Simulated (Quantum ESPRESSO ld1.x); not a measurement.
Species: the californium ion Cf66+. Configuration: [Ar] 3d10 4s2 4p2.

Calculated with ld1.x of Quantum ESPRESSO 7.5: scalar-relativistic Kohn-Sham, revPBE, spin-unpolarised, spherical densities, point nucleus.

Energy parts (eV):
| part | energy |
|---|---|
| total | -790909.3 |
| kinetic | 981566.8 |
| electron-nucleus | -1883801.6 |
| Hartree | 121161.8 |
| exchange-correlation | -9836.3 |

Orbitals (lengths in bohr, moments of r in powers of bohr; r(max) is where P^2 peaks; r(90%) holds 90 % of the orbital's charge):
\begin{tabular}{lrrrrr}
orbital & occ. & eigenvalue (eV) & r(max) & <r> & r(90%) \\ \hline
1s & 2 & -140100 & 0.007183 & 0.01236 & 0.0231 \\
2s & 2 & -30232.5 & 0.04357 & 0.05180 & 0.0812 \\
2p & 6 & -25269.9 & 0.03801 & 0.04923 & 0.0807 \\
3s & 2 & -10699.9 & 0.1230 & 0.1320 & 0.194 \\
3p & 6 & -9324.96 & 0.1270 & 0.1369 & 0.204 \\
3d & 10 & -8306.92 & 0.1037 & 0.1242 & 0.191 \\
4s & 2 & -5255.69 & 0.2587 & 0.2608 & 0.369 \\
4p & 2 & -4740.29 & 0.2736 & 0.2745 & 0.391 \\
\end{tabular}

The highest occupied level is 4p at -4740.3 eV. Summed over all electrons, <r^2> = 0.6978 bohr^2, which gives a Langevin (diamagnetic) susceptibility term of -0.553 x 10^-6 cm^3/mol. The density falls to 0.001 e/bohr^3 at r = 0.70 bohr.

Run time: the calculation behind this needed 0.67 s on one thread of Intel Xeon at 2.6 GHz. The host was shared with other jobs.
